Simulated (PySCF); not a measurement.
## Np⁷⁷⁺: ionisation energy

Np⁷⁷⁺ [Ne] 3s2 3p4 (3P) → Np⁷⁸⁺ [Ne] 3s2 3p3 (4S), as a difference of total energies. All numbers are calculated (PySCF 2.14, scalar relativity by spin-free X2C-1e, in an even-tempered Gaussian basis (16 s from 26 bohr⁻², ratio 2.5; 13 p from 34 bohr⁻², ratio 2.5; 4 d from 130 bohr⁻², ratio 2.7; 4 f from 200 bohr⁻², ratio 2.7)). Correlated levels: outer shells: 1s2 frozen; virtual orbitals above 40 to 60 times the deepest correlated orbital energy dropped. The calculations carry no spin-orbit coupling.

```json
{"method": "UHF", "ionisation energy (eV)": "10608.5"}
{"method": "MP2 (outer shells)", "ionisation energy (eV)": "10610.0"}
{"method": "SCS-MP2 (outer shells)", "ionisation energy (eV)": "10610.0"}
{"method": "CCSD (outer shells)", "ionisation energy (eV)": "10610.0"}
{"method": "CCSD(T) (outer shells)", "ionisation energy (eV)": "10610.0"}
```

Spin-orbit coupling is strong in these open shells (close to jj coupling). The scalar numbers leave it out and a first-order estimate fails, so it can dominate the gap to the real levels.

The ground level that NIST lists for one species does not belong to the high-spin term computed here, so part of any gap is the choice of state.

Breit and QED terms and the two-electron picture change are absent.

For comparison: 10300 ± 120 eV (theoretical estimate listed by NIST; NIST Atomic Spectra Database, ionization energies).
